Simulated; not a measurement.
Relaxation of [GaF3]+ (intended: bonds Ga1–F2, Ga1–F3, Ga1–F4; bond Ga1-F4 stretched by 0.9 A). Method: PBE/def2-TZVP, unrestricted as run.

Input:
```yaml
crystal:
  periodic: [false, false, false]
  atoms:
    - { symbol: Ga, position_ang: [-0.1891, 0.09, -0.0822] }
    - { symbol: F, position_ang: [-1.6644, -0.8255, -0.0661] }
    - { symbol: F, position_ang: [-0.1733, 1.6997, -0.7329] }
    - { symbol: F, position_ang: [2.0269, -0.9641, 0.8813] }
basis:
  gaussian: { orbitals: def2-TZVP }
hamiltonian:
  xc: pbe
total_charge: 1
magnetization:
  spin_polarized: true
  initial_magnetization: 1
relax:
  f_tol: 0.004
  max_steps: 150
  escape_saddle: false
```

Output:

```
[...]
mean field evaluation 16: about -60505.1942 eV, gradient 1.7e0 eV
mean field evaluation 32: about -60505.2181 eV, gradient 1.4e-4 eV
mean field evaluation 64: about -60505.2152 eV, gradient 3.6e-2 eV
mean field evaluation 96: about -60505.1676 eV, gradient 6.1e-1 eV
mean field evaluation 128: about -60505.1939 eV, gradient 5.8e-2 eV
mean field -60505.21814765 eV, -2223.5257550164 hartree, gradient 1.0e-7 eV, S^2 0.753326; 10 other end points of the search recorded, 0 dependent functions left out
the calculation of the forces begins
reference -60505.21817798 eV, -2223.5257561309 hartree; 29, 28 occupied and 112, 113 virtual orbitals, 836 factors
relax step   1: F+E_penalty+E_count = -60505.21814765 eV  Δ(F+E_penalty+E_count) = +0.000e0 eV  max|allowed force component| = 9.003e-1 eV/Å  Δτ_max = 0.0000 Å  (677 SCF iters, accepted)
these checks for a lower state are left out or cut short: starts, cluster_reference, orbital_swaps, neighbouring_geometries, increment
integrals: 0.05 GiB planned
836 factors; their error is unknown
mean field: 0.47 GiB planned
mean field evaluation 160: about -60505.5835 eV, gradient 1.3e-5 eV
mean field -60505.58352276 eV, -2223.5391823041 hartree, gradient 4.3e-6 eV, S^2 0.753075; 1 other end points of the search recorded, 0 dependent functions left out
the calculation of the forces begins
reference -60505.58355210 eV, -2223.5391833820 hartree; 29, 28 occupied and 112, 113 virtual orbitals, 836 factors
relax step   2: F+E_penalty+E_count = -60505.58352276 eV  Δ(F+E_penalty+E_count) = -3.654e-1 eV  max|allowed force component| = 1.092e0 eV/Å  Δτ_max = 0.1943 Å  (167 SCF iters, accepted)
these checks for a lower state are left out or cut short: starts, cluster_reference, orbital_swaps, neighbouring_geometries, increment
integrals: 0.05 GiB planned
836 factors; their error is unknown
mean field: 0.48 GiB planned
mean field evaluation 192: about -60505.9819 eV, gradient 3.1e-4 eV
mean field -60505.98188625 eV, -2223.5538218920 hartree, gradient 2.0e-6 eV, S^2 0.752787; 0 other end points of the search recorded, 0 dependent functions left out
the calculation of the forces begins
reference -60505.98191502 eV, -2223.5538229495 hartree; 29, 28 occupied and 112, 113 virtual orbitals, 836 factors
relax step   3: F+E_penalty+E_count = -60505.98188625 eV  Δ(F+E_penalty+E_count) = -3.984e-1 eV  max|allowed force component| = 1.438e0 eV/Å  Δτ_max = 0.1951 Å  (73 SCF iters, accepted)
these checks for a lower state are left out or cut short: starts, cluster_reference, orbital_swaps, neighbouring_geometries, increment
integrals: 0.05 GiB planned
836 factors; their error is unknown
mean field: 0.48 GiB planned
mean field -60506.38677864 eV, -2223.5687014129 hartree, gradient 2.2e-6 eV, S^2 0.752525; 0 other end points of the search recorded, 0 dependent functions left out
the calculation of the forces begins
reference -60506.38680742 eV, -2223.5687024708 hartree; 29, 28 occupied and 112, 113 virtual orbitals, 836 factors
relax step   4: F+E_penalty+E_count = -60506.38677864 eV  Δ(F+E_penalty+E_count) = -4.049e-1 eV  max|allowed force component| = 1.306e0 eV/Å  Δτ_max = 0.1924 Å  (73 SCF iters, accepted)
these checks for a lower state are left out or cut short: starts, cluster_reference, orbital_swaps, neighbouring_geometries, increment
integrals: 0.05 GiB planned
836 factors; their error is unknown
mean field: 0.48 GiB planned
mean field evaluation 224: about -60506.5315 eV, gradient 3.1e-5 eV
mean field -60506.53149155 eV, -2223.5740195144 hartree, gradient 2.9e-6 eV, S^2 0.752406; 0 other end points of the search recorded, 0 dependent functions left out
the calculation of the forces begins
reference -60506.53152051 eV, -2223.5740205785 hartree; 29, 28 occupied and 112, 113 virtual orbitals, 836 factors
relax step   5: F+E_penalty+E_count = -60506.53149155 eV  Δ(F+E_penalty+E_count) = -1.447e-1 eV  max|allowed force component| = 1.383e0 eV/Å  Δτ_max = 0.1960 Å  (61 SCF iters, accepted)
these checks for a lower state are left out or cut short: starts, cluster_reference, orbital_swaps, neighbouring_geometries, increment
integrals: 0.05 GiB planned
836 factors; their error is unknown
mean field: 0.48 GiB planned
mean field -60506.60317470 eV, -2223.5766538214 hartree, gradient 2.2e-6 eV, S^2 0.752414; 0 other end points of the search recorded, 0 dependent functions left out
the calculation of the forces begins
reference -60506.60320353 eV, -2223.5766548810 hartree; 29, 28 occupied and 112, 113 virtual orbitals, 836 factors
relax step   6: F+E_penalty+E_count = -60506.60317470 eV  Δ(F+E_penalty+E_count) = -7.168e-2 eV  max|allowed force component| = 6.979e-2 eV/Å  Δτ_max = 0.1289 Å  (62 SCF iters, accepted)
these checks for a lower state are left out or cut short: starts, cluster_reference, orbital_swaps, neighbouring_geometries, increment
integrals: 0.05 GiB planned
836 factors; their error is unknown
mean field: 0.48 GiB planned
mean field evaluation 256: about -60506.6034 eV, gradient 1.8e-5 eV
mean field -60506.60337443 eV, -2223.5766611616 hartree, gradient 7.5e-6 eV, S^2 0.752426; 0 other end points of the search recorded, 0 dependent functions left out
the calculation of the forces begins
reference -60506.60340327 eV, -2223.5766622215 hartree; 29, 28 occupied and 112, 113 virtual orbitals, 836 factors
relax step   7: F+E_penalty+E_count = -60506.60337443 eV  Δ(F+E_penalty+E_count) = -1.997e-4 eV  max|allowed force component| = 4.294e-2 eV/Å  Δτ_max = 0.0055 Å  (52 SCF iters, accepted)
these checks for a lower state are left out or cut short: starts, cluster_reference, orbital_swaps, neighbouring_geometries, increment
integrals: 0.05 GiB planned
836 factors; their error is unknown
mean field: 0.48 GiB planned
mean field -60506.60351803 eV, -2223.5766664386 hartree, gradient 8.0e-6 eV, S^2 0.752421; 0 other end points of the search recorded, 0 dependent functions left out
the calculation of the forces begins
reference -60506.60354689 eV, -2223.5766674992 hartree; 29, 28 occupied and 112, 113 virtual orbitals, 836 factors
relax step   8: F+E_penalty+E_count = -60506.60351803 eV  Δ(F+E_penalty+E_count) = -1.436e-4 eV  max|allowed force component| = 2.742e-3 eV/Å  Δτ_max = 0.0135 Å  (54 SCF iters, accepted)
these checks for a lower state are left out or cut short: starts, cluster_reference, orbital_swaps, neighbouring_geometries, increment
integrals: 0.05 GiB planned
836 factors; their error is unknown
mean field: 0.48 GiB planned
mean field evaluation 288: about -60506.6034 eV, gradient 7.4e-5 eV
mean field -60506.60336387 eV, -2223.5766607735 hartree, gradient 7.1e-6 eV, S^2 0.752424; 0 other end points of the search recorded, 0 dependent functions left out
the calculation of the forces begins
reference -60506.60339273 eV, -2223.5766618339 hartree; 29, 28 occupied and 112, 113 virtual orbitals, 836 factors
relax step   9: F+E_penalty+E_count = -60506.60336387 eV  Δ(F+E_penalty+E_count) = +1.542e-4 eV  max|allowed force component| = 2.246e-2 eV/Å  Δτ_max = 0.0085 Å  (53 SCF iters, rejected (line search))
these checks for a lower state are left out or cut short: starts, cluster_reference, orbital_swaps, neighbouring_geometries, increment
integrals: 0.05 GiB planned
836 factors; their error is unknown
mean field: 0.49 GiB planned
mean field -60506.60351908 eV, -2223.5766664773 hartree, gradient 1.0e-6 eV, S^2 0.752422; 0 other end points of the search recorded, 0 dependent functions left out
the calculation of the forces begins
reference -60506.60354794 eV, -2223.5766675378 hartree; 29, 28 occupied and 112, 113 virtual orbitals, 836 factors
relax step  10: F+E_penalty+E_count = -60506.60351908 eV  Δ(F+E_penalty+E_count) = -1.053e-6 eV  max|allowed force component| = 7.032e-4 eV/Å  Δτ_max = 0.0009 Å  (50 SCF iters, accepted)
integrals: 0.05 GiB planned
836 factors; their error is unknown
mean field: 0.49 GiB planned
mean field evaluation 320: about -60506.5549 eV, gradient 2.9e0 eV
mean field evaluation 352: about -60506.2332 eV, gradient 4.8e0 eV
mean field evaluation 384: about -60506.5620 eV, gradient 4.8e-1 eV
mean field evaluation 416: about -60506.4302 eV, gradient 6.0e-1 eV
mean field -60506.60351908 eV, -2223.5766664773 hartree, gradient 1.0e-6 eV, S^2 0.752422; 11 other end points of the search recorded, 0 dependent functions left out
the calculation of the forces begins
reference -60506.60354794 eV, -2223.5766675378 hartree; 29, 28 occupied and 112, 113 virtual orbitals, 836 factors
Total energy: -60506.60354794 eV, -2223.5766675378 hartree
Atom 0 at    -0.016480     0.007876    -0.007169 Å, force    -0.000668     0.000333    -0.000239 eV/Å
Atom 1 at    -1.502135    -0.957671     0.026832 Å, force     0.000681     0.000338     0.000007 eV/Å
Atom 2 at     0.039659     1.653414    -0.662651 Å, force     0.000066    -0.000703     0.000282 eV/Å
Atom 3 at     1.479056    -0.703519     0.643089 Å, force    -0.000078     0.000032    -0.000051 eV/Å
Dipole moment:    -0.009397     0.004466    -0.004109 e Å
```

Vibrations at the relaxed geometry, end of the output:

```
integrals: 0.05 GiB planned
836 factors; their error is unknown
mean field: 0.48 GiB planned
mean field -60506.60351085 eV, -2223.5766661750 hartree, gradient 1.2e-6 eV, S^2 0.752421; 0 other end points of the search recorded, 0 dependent functions left out
the calculation of the forces begins
reference -60506.60353971 eV, -2223.5766672356 hartree; 29, 28 occupied and 112, 113 virtual orbitals, 836 factors
WARN: phonons: modes at or below zero, which the zero-point energy, F, S and C_V leave out: 1, the lowest at -27.70 cm⁻¹ …
Total energy: -60506.60354794 eV, -2223.5766675378 hartree
Atom 0 at    -0.016480     0.007876    -0.007169 Å, force    -0.000667     0.000333    -0.000238 eV/Å
Atom 1 at    -1.502135    -0.957671     0.026832 Å, force     0.000680     0.000338     0.000007 eV/Å
Atom 2 at     0.039659     1.653414    -0.662651 Å, force     0.000066    -0.000703     0.000282 eV/Å
Atom 3 at     1.479056    -0.703519     0.643089 Å, force    -0.000079     0.000033    -0.000051 eV/Å
Dipole moment:    -0.009397     0.004466    -0.004109 e Å
Vibrations: -27.70 13.42 142.38 553.66 569.79 587.57 cm⁻¹, zero-point energy 0.115728 eV
```

Outcome: the intended bonds are there; not proven a minimum (small imaginary modes left: 28i cm⁻¹). Another start of this set ends 3.37 kcal/mol lower at this level (same bonds; that end against this one: F–Ga 1.69/1.82 against 1.77/1.78 Å; sorted bond angles differing by up to 48°, perhaps another electronic state; C2v). <S²> = 0.75. Bonds are judged by distance (1.2 times the sum of covalent radii, 1.32 for bridging hydrogen, 1.5 where pieces are held stiffly; atoms across a flat four-ring of two O, N, S or halogen bridges, and doubly bridged s-block atoms, are not joined).
